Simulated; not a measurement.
Task: The radon ion Rn3+, [Hg] 6p3. All-electron calculation, non-relativistic Kohn-Sham, exchange-only LDA, spin-polarised, spherical densities, point nucleus. Program: a radial shooting solver on a logarithmic mesh with Libxc functionals. Every spin shell is full or empty, so the densities are truly spherical. Functionals are evaluated on that one density, not self-consistently. Rank these exchange functionals by their error against the exact value of the orbitals, and give that value: LDA, PBE, B86b, TPSS, revTPSS, MS2, Tao-Mo, MVS.

Result: Exact: -386.368 hartree. From best to worst, with 100 (|E| - |E exact|)/|E exact| (equal figures are ties): B86b -0.04, MVS +0.04, PBE -0.37, TPSS -0.47, MS2 -0.70, Tao-Mo -0.86, revTPSS -0.93, LDA -3.72.

Cost: the calculation behind this needed 0.29 s of wall time on one thread (processor not recorded).
